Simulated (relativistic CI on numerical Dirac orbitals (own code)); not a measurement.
**What each ingredient does to the levels of Lr95+**

Base calculation: Dirac-Coulomb-Breit CI, orbitals from a KLI potential per configuration, QED by a radiative potential, unscaled Slater integrals.

Configurations in the expansion (outside the closed core 1s2): 2s²2p⁴, 2s2p⁵, 2p⁶, 2s²2p³3s, 2s²2p³3p, 2s²2p³3d, 2p⁵3s, 2p⁵3p, 2s2p⁴3s, 2p⁵3d, 2s2p⁴3p, 2s²2p³4s, 2s2p⁴3d, 2s²2p³4p, 2s²2p³4d, 2s²2p³4f, 2s²2p²3s², 2s²2p²3s3p, 2s²2p³5s, 2s²2p²3s3d, 2s²2p³5p, 2s²2p²3p², 2s²2p³5d, 2s²2p³5f, 2s²2p³5g, 2s²2p²3p3d, 2s2p⁴4s, 2s2p³3s², 2s²2p²3d², 2s2p⁴4p, 2s2p⁴4d, 2s2p⁴4f, 2s2p³3s3p, 2s2p³3s3d, 2s2p³3p², 2s2p³3p3d. Levels of other configurations are missing.

The lowest level and the first level of each name with at least 55 % of one term (blank where a level has no safe partner in the second run):

```csv
Level,Base (eV),Shift (eV)
2s²2p⁴ ³P2,0.0,0.0
2s²2p⁴ ¹S0,103.1,+0.1
2s²2p⁴ ³P1,7023.5,+3.3
2s²2p⁴ ¹D2,7037.2,+3.3
2s2p⁵ ³P°2,7725.3,+57.9
2s2p⁵ ¹P°1,7867.3,+58.0
2s²2p⁴ ³P0,14145.9,+7.1
2s2p⁵ ³P°0,14785.2,+61.4
2s2p⁵ ³P°1,14828.8,+61.4
2p⁶ ¹S0,15655.7,+115.7
2s²2p³3p ³P0,18660.5,+10.7
2s²2p³3d ³P°0,18777.1,+15.3
2s²2p³3s ³D°3,23357.3,-1.9
2s²2p³3s ³S°1,23359.0,-1.9
```

At this charge energies of transitions that change n are usually good to better than 1 %, and those within a shell (Δn = 0) to a few per cent.

**Question.** One thing was changed in a second run, which moved the levels as shown. Which?
A. QED terms removed
B. P86 correlation estimate
C. configuration mixing switched off
D. Breit term removed
E. one mean potential for all configurations

**Answer.** A. QED terms removed. QED shifts follow the density of s (and p1/2) electrons at the nucleus, so configurations move by their count of such electrons; where none moves, the smaller shifts of p3/2 electrons and of j = l + 1/2 against j = l − 1/2 set the pattern.

LS names give the leading component of a level, which can be under half, so a name can repeat, a term be missing and a line seem to break the LS rules.

Time and hardware: of two timed runs behind this, the shorter took 1.3 s of wall time and the longer 4.1 s, on one thread (processor not recorded).
